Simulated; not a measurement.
Nudged elastic band run: ClF2H5O2Si

The input (input.yaml):

```yaml
crystal:
  periodic: [false, false, false]
  atoms:
    - { symbol: Si, position_ang: [-1.099794, 0.775561, -0.829945] }
    - { symbol: Cl, position_ang: [-0.155225, -0.910188, -1.63017] }
    - { symbol: F, position_ang: [-2.327347, 0.84919, -1.880936] }
    - { symbol: F, position_ang: [-0.372, 2.153085, -1.248229] }
    - { symbol: H, position_ang: [-1.843976, 0.61343, 0.411442] }
    - { symbol: H, position_ang: [0.830838, 0.009028, 0.935895] }
    - { symbol: O, position_ang: [0.487274, 0.853772, 0.578241] }
    - { symbol: H, position_ang: [1.027962, -1.967129, 0.352696] }
    - { symbol: O, position_ang: [1.308849, -1.595393, 1.192179] }
    - { symbol: H, position_ang: [1.23077, 1.360402, 0.249296] }
    - { symbol: H, position_ang: [0.91265, -2.141957, 1.869531] }
magnetization:
  spin_polarized: true
basis:
  gaussian: { orbitals: def2-SVP }
hamiltonian:
  xc: { name: BHLYP }
neb:
  order_check: false
  images: 7
  f_tol: 0.05
  max_iterations: 60
  final_atoms:
    - { symbol: Si, position_ang: [-0.97887684, 1.20993359, -0.51780598] }
    - { symbol: Cl, position_ang: [-0.354581, -2.34192749, -1.17776685] }
    - { symbol: F, position_ang: [-0.91758402, 1.23352819, -2.1092333] }
    - { symbol: F, position_ang: [-1.54283496, 2.64557031, -0.09806698] }
    - { symbol: H, position_ang: [-1.83183423, 0.16573195, 0.01109068] }
    - { symbol: H, position_ang: [1.16814622, -0.4949388, 0.9595039] }
    - { symbol: O, position_ang: [0.53564905, 1.05034226, 0.09373227] }
    - { symbol: H, position_ang: [0.42646959, -2.11561642, -0.15099517] }
    - { symbol: O, position_ang: [1.32415584, -1.41980773, 1.18090537] }
    - { symbol: H, position_ang: [1.23083726, 1.61680234, -0.23766275] }
    - { symbol: H, position_ang: [0.94045408, -1.5498172, 2.04629881] }
  initial_path:
    images:
      - { positions_ang: [[-1.099794, 0.775561, -0.829945], [-0.155225, -0.910188, -1.63017], [-2.327347, 0.84919, -1.880936], [-0.372, 2.153085, -1.248229], [-1.843976, 0.61343, 0.411442], [0.830838, 0.009028, 0.935895], [0.487274, 0.853772, 0.578241], [1.027962, -1.967129, 0.352696], [1.308849, -1.595393, 1.192179], [1.23077, 1.360402, 0.249296], [0.91265, -2.141957, 1.869531]] }
      - { positions_ang: [[-1.10573988, 0.79312301, -0.77735275], [-0.27080372, -1.06951146, -1.4946306], [-1.9338439, 0.89458482, -1.94976529], [-0.61366144, 2.21886604, -1.0241106], [-1.92483754, 0.53931354, 0.35917563], [0.89497446, -0.05197482, 0.90396461], [0.53419747, 0.86425165, 0.52998164], [0.92789291, -1.92373242, 0.2943056], [1.32784968, -1.55790665, 1.16337078], [1.25559474, 1.31957561, 0.12576986], [0.90837823, -2.02678832, 1.86929111]] }
      - { positions_ang: [[-1.11168576, 0.81068503, -0.7247605], [-0.38638244, -1.22883492, -1.35909119], [-1.5403408, 0.93997963, -2.01859458], [-0.85532289, 2.28464708, -0.79999219], [-2.00569908, 0.46519707, 0.30690925], [0.95911092, -0.11297763, 0.87203422], [0.58112093, 0.87473131, 0.48172229], [0.82782381, -1.88033583, 0.23591519], [1.34685036, -1.5204203, 1.13456256], [1.28041947, 1.27874921, 0.00224373], [0.90410646, -1.91161964, 1.86905122]] }
      - { positions_ang: [[-1.11763164, 0.82824704, -0.67216825], [-0.50196116, -1.38815839, -1.22355179], [-1.1468377, 0.98537445, -2.08742387], [-1.09698433, 2.35042812, -0.57587379], [-2.08656062, 0.39108061, 0.25464288], [1.02324739, -0.17398045, 0.84010383], [0.6280444, 0.88521096, 0.43346293], [0.72775472, -1.83693925, 0.17752479], [1.36585104, -1.48293394, 1.10575434], [1.30524421, 1.23792282, -0.12128241], [0.89983469, -1.79645096, 1.86881133]] }
      - { positions_ang: [[-1.12357752, 0.84580905, -0.619576], [-0.61753988, -1.54748185, -1.08801239], [-0.75333459, 1.03076926, -2.15625317], [-1.33864577, 2.41620916, -0.35175539], [-2.16742216, 0.31696414, 0.2023765], [1.08738385, -0.23498326, 0.80817345], [0.67496786, 0.89569061, 0.38520358], [0.62768563, -1.79354267, 0.11913438], [1.38485172, -1.44544759, 1.07694612], [1.33006894, 1.19709642, -0.24480854], [0.89556292, -1.68128228, 1.86857145]] }
      - { positions_ang: [[-1.08740235, 0.93684019, -0.5941335], [-0.55180016, -1.74609326, -1.110451], [-0.79439695, 1.08145899, -2.1444982], [-1.38969307, 2.47354945, -0.28833329], [-2.08352518, 0.27915609, 0.15455505], [1.10757444, -0.29997215, 0.84600606], [0.64013816, 0.93435352, 0.31233575], [0.57738162, -1.8740611, 0.051602], [1.36967775, -1.43903763, 1.10293593], [1.30526102, 1.3020229, -0.24302209], [0.90678571, -1.64841601, 1.91300329]] }
      - { positions_ang: [[-1.05122718, 1.02787132, -0.56869099], [-0.48606044, -1.94470467, -1.13288962], [-0.83545931, 1.13214873, -2.13274323], [-1.44074036, 2.53088974, -0.22491118], [-1.99962819, 0.24134804, 0.10673359], [1.12776504, -0.36496103, 0.88383867], [0.60530846, 0.97301643, 0.23946793], [0.52707761, -1.95457954, -0.01593039], [1.35450378, -1.43262766, 1.12892575], [1.2804531, 1.40694938, -0.24123565], [0.9180085, -1.61554974, 1.95743513]] }
      - { positions_ang: [[-1.01505201, 1.11890246, -0.54324849], [-0.42032072, -2.14331608, -1.15532823], [-0.87652166, 1.18283846, -2.12098827], [-1.49178766, 2.58823002, -0.16148908], [-1.91573121, 0.20353999, 0.05891214], [1.14795563, -0.42994991, 0.92167129], [0.57047875, 1.01167935, 0.1666001], [0.4767736, -2.03509798, -0.08346278], [1.33932981, -1.4262177, 1.15491556], [1.25564518, 1.51187586, -0.2394492], [0.92923129, -1.58268347, 2.00186697]] }
      - { positions_ang: [[-0.97887684, 1.20993359, -0.51780598], [-0.354581, -2.34192749, -1.17776685], [-0.91758402, 1.23352819, -2.1092333], [-1.54283496, 2.64557031, -0.09806698], [-1.83183423, 0.16573195, 0.01109068], [1.16814622, -0.4949388, 0.9595039], [0.53564905, 1.05034226, 0.09373227], [0.42646959, -2.11561642, -0.15099517], [1.32415584, -1.41980773, 1.18090537], [1.23083726, 1.61680234, -0.23766275], [0.94045408, -1.5498172, 2.04629881]] }
```

Launched with:

```bash
$ dft run input.yaml --threads 4 --pin off --max-ram 5120MiB --backend cpu --events-out ev --progress --plain --runs-dir out
```

Output, in part (warnings, iteration lines, the closing report on the highest movable image, with atoms numbered from 0):

```
NEB end point (image 0): max|allowed force component| = 1.860e-2 eV/Å (the criterion of neb.relax_end_points is 1.000e-2)
NEB end point (image 8): max|allowed force component| = 2.066e-2 eV/Å (the criterion of neb.relax_end_points is 1.000e-2)
NEB iter   1: max|band force component| = 1.782e1 eV/Å  barrier→ = 3.7589 eV  barrier← = 3.8333 eV  Δτ_max = 0.1936 Å  (257 SCF iters)
NEB iter   2: max|band force component| = 7.190e0 eV/Å  barrier→ = 1.4780 eV  barrier← = 1.5524 eV  Δτ_max = 0.2000 Å  (216 SCF iters)
NEB iter   3: max|band force component| = 4.168e0 eV/Å  barrier→ = 1.0904 eV  barrier← = 1.1649 eV  Δτ_max = 0.1974 Å  (237 SCF iters)
NEB iter   4: max|band force component| = 1.134e0 eV/Å  barrier→ = 0.7421 eV  barrier← = 0.8165 eV  Δτ_max = 0.1933 Å  (216 SCF iters)
NEB iter   5: max|band force component| = 8.131e-1 eV/Å  barrier→ = 0.5987 eV  barrier← = 0.6731 eV  Δτ_max = 0.1944 Å  (217 SCF iters)
NEB iter   6: max|band force component| = 7.325e-1 eV/Å  barrier→ = 0.4847 eV  barrier← = 0.5591 eV  Δτ_max = 0.1955 Å  (219 SCF iters)
NEB iter   7: max|band force component| = 1.083e0 eV/Å  barrier→ = 0.5169 eV  barrier← = 0.5913 eV  Δτ_max = 0.1016 Å  (217 SCF iters)
NEB iter   8: max|band force component| = 3.590e-1 eV/Å  barrier→ = 0.4074 eV  barrier← = 0.4818 eV  CI = image 4  Δτ_max = 0.1979 Å  (218 SCF iters)
NEB iter   9: max|band force component| = 4.598e-1 eV/Å  barrier→ = 0.5654 eV  barrier← = 0.6398 eV  CI = image 4  Δτ_max = 0.1004 Å  (224 SCF iters)
NEB iter  10: max|band force component| = 4.320e-1 eV/Å  barrier→ = 0.4898 eV  barrier← = 0.5642 eV  CI = image 4  Δτ_max = 0.1000 Å  (224 SCF iters)
NEB iter  11: max|band force component| = 3.234e-1 eV/Å  barrier→ = 0.4599 eV  barrier← = 0.5343 eV  CI = image 4  Δτ_max = 0.0995 Å  (221 SCF iters)
NEB iter  12: max|band force component| = 4.527e-1 eV/Å  barrier→ = 0.4406 eV  barrier← = 0.5151 eV  CI = image 4  Δτ_max = 0.0500 Å  (222 SCF iters)
NEB iter  13: max|band force component| = 2.924e-1 eV/Å  barrier→ = 0.4227 eV  barrier← = 0.4972 eV  CI = image 4  Δτ_max = 0.0504 Å  (220 SCF iters)
NEB iter  14: max|band force component| = 1.754e-1 eV/Å  barrier→ = 0.4132 eV  barrier← = 0.4876 eV  CI = image 4  Δτ_max = 0.0502 Å  (222 SCF iters)
NEB iter  15: max|band force component| = 1.664e-1 eV/Å  barrier→ = 0.4096 eV  barrier← = 0.4841 eV  CI = image 4  Δτ_max = 0.0501 Å  (220 SCF iters)
NEB iter  16: max|band force component| = 1.288e-1 eV/Å  barrier→ = 0.4039 eV  barrier← = 0.4783 eV  CI = image 4  Δτ_max = 0.0501 Å  (221 SCF iters)
NEB iter  17: max|band force component| = 1.127e-1 eV/Å  barrier→ = 0.3975 eV  barrier← = 0.4719 eV  CI = image 4  Δτ_max = 0.0500 Å  (223 SCF iters)
NEB iter  18: max|band force component| = 7.861e-2 eV/Å  barrier→ = 0.3932 eV  barrier← = 0.4676 eV  CI = image 4  Δτ_max = 0.0499 Å  (222 SCF iters)
NEB iter  19: max|band force component| = 9.284e-2 eV/Å  barrier→ = 0.3894 eV  barrier← = 0.4639 eV  CI = image 4  Δτ_max = 0.0250 Å  (214 SCF iters)
NEB iter  20: max|band force component| = 6.409e-2 eV/Å  barrier→ = 0.3875 eV  barrier← = 0.4619 eV  CI = image 4  Δτ_max = 0.0502 Å  (208 SCF iters)
NEB iter  21: max|band force component| = 6.187e-2 eV/Å  barrier→ = 0.3844 eV  barrier← = 0.4588 eV  CI = image 4  Δτ_max = 0.0500 Å  (219 SCF iters)
NEB iter  22: max|band force component| = 4.088e-2 eV/Å  barrier→ = 0.3825 eV  barrier← = 0.4569 eV  CI = image 4  Δτ_max = 0.0435 Å  (214 SCF iters)
NEB iter  23: max|band force component| = 4.699e-2 eV/Å  barrier→ = 0.3818 eV  barrier← = 0.4562 eV  CI = image 4  Δτ_max = 0.0478 Å  (208 SCF iters)
NEB iter  24: max|band force component| = 5.078e-2 eV/Å  barrier→ = 0.3822 eV  barrier← = 0.4566 eV  CI = image 4  Δτ_max = 0.0502 Å  (33 SCF iters)
NEB iter  25: max|band force component| = 7.074e-2 eV/Å  barrier→ = 0.3820 eV  barrier← = 0.4565 eV  CI = image 4  Δτ_max = 0.0250 Å  (210 SCF iters)
NEB iter  26: max|band force component| = 5.022e-2 eV/Å  barrier→ = 0.3815 eV  barrier← = 0.4559 eV  CI = image 4  Δτ_max = 0.0250 Å  (206 SCF iters)
NEB iter  27: max|band force component| = 3.462e-2 eV/Å  barrier→ = 0.3814 eV  barrier← = 0.4558 eV  CI = image 4  Δτ_max = 0.0000 Å  (398 SCF iters)
Total energy: -29996.19141858 eV, -1102.3397024842 hartree
Atom 0 at    -0.987278     0.838537    -0.623360 Å, force     0.009050     0.006939    -0.004666 eV/Å
Atom 1 at    -1.012580    -1.620426    -0.505076 Å, force     0.001506    -0.001644    -0.001265 eV/Å
Atom 2 at    -0.581010     0.669176    -2.163520 Å, force    -0.007004    -0.002211     0.002164 eV/Å
Atom 3 at    -0.895225     2.477644    -0.548119 Å, force    -0.000329    -0.006897     0.001095 eV/Å
Atom 4 at    -2.356913     0.679167    -0.169551 Å, force    -0.000469    -0.000568    -0.000138 eV/Å
Atom 5 at     1.134833    -0.394818     0.636689 Å, force    -0.003952     0.004910    -0.001249 eV/Å
Atom 6 at     0.383305     0.704906     0.421012 Å, force    -0.002677     0.003449    -0.004773 eV/Å
Atom 7 at     0.685824    -1.789446     0.141224 Å, force    -0.004080     0.001320    -0.002997 eV/Å
Atom 8 at     1.493753    -1.409459     0.667006 Å, force     0.002259    -0.002622     0.005309 eV/Å
Atom 9 at     0.730148     1.586054     0.579416 Å, force     0.003862    -0.003432     0.006468 eV/Å
Atom 10 at     1.405143    -1.741534     1.564278 Å, force     0.001834     0.000757     0.000052 eV/Å
Dipole moment:     0.838563    -0.222553     1.083920 e Å
```

It converged. The band force fell under the threshold earlier too, but the program's further tests of the path sent the band on. Beside the main top the profile has a ripple of under 15 meV (maxima at images 2, 4), which may be a very shallow well or noise. A vibrational analysis at the climbing image gives one clearly imaginary mode, 168i cm⁻¹: a first-order saddle point. The orbitals were unrestricted but ended closed-shell.

Final band (atoms are numbered from 1 in the order of the input):

```json
{"image": "0", "path coordinate (Å)": "0.00", "energy (eV)": "0.00", "Si1–Cl2 (Å)": "2.09", "H6–O7 (Å)": "0.98", "H8–O9 (Å)": "0.96"}
{"image": "1", "path coordinate (Å)": "1.23", "energy (eV)": "0.02", "Si1–Cl2 (Å)": "2.09", "H6–O7 (Å)": "0.98", "H8–O9 (Å)": "0.96"}
{"image": "2", "path coordinate (Å)": "2.46", "energy (eV)": "0.31", "Si1–Cl2 (Å)": "2.15", "H6–O7 (Å)": "0.99", "H8–O9 (Å)": "0.96"}
{"image": "3", "path coordinate (Å)": "3.69", "energy (eV)": "0.30", "Si1–Cl2 (Å)": "2.19", "H6–O7 (Å)": "1.00", "H8–O9 (Å)": "0.96"}
{"image": "4", "path coordinate (Å)": "4.92", "energy (eV)": "0.38", "Si1–Cl2 (Å)": "2.46", "H6–O7 (Å)": "1.35", "H8–O9 (Å)": "1.04"}
{"image": "5", "path coordinate (Å)": "5.69", "energy (eV)": "0.04", "Si1–Cl2 (Å)": "3.08", "H6–O7 (Å)": "1.73", "H8–O9 (Å)": "1.57"}
{"image": "6", "path coordinate (Å)": "6.45", "energy (eV)": "-0.05", "Si1–Cl2 (Å)": "3.56", "H6–O7 (Å)": "1.87", "H8–O9 (Å)": "1.73"}
{"image": "7", "path coordinate (Å)": "7.22", "energy (eV)": "-0.07", "Si1–Cl2 (Å)": "3.68", "H6–O7 (Å)": "1.87", "H8–O9 (Å)": "1.75"}
{"image": "8", "path coordinate (Å)": "7.99", "energy (eV)": "-0.07", "Si1–Cl2 (Å)": "3.67", "H6–O7 (Å)": "1.88", "H8–O9 (Å)": "1.75"}
```

Time of the run: 15 min on 4 threads of Arm Neoverse N1, on a shared host, peak memory 0.44 GiB.
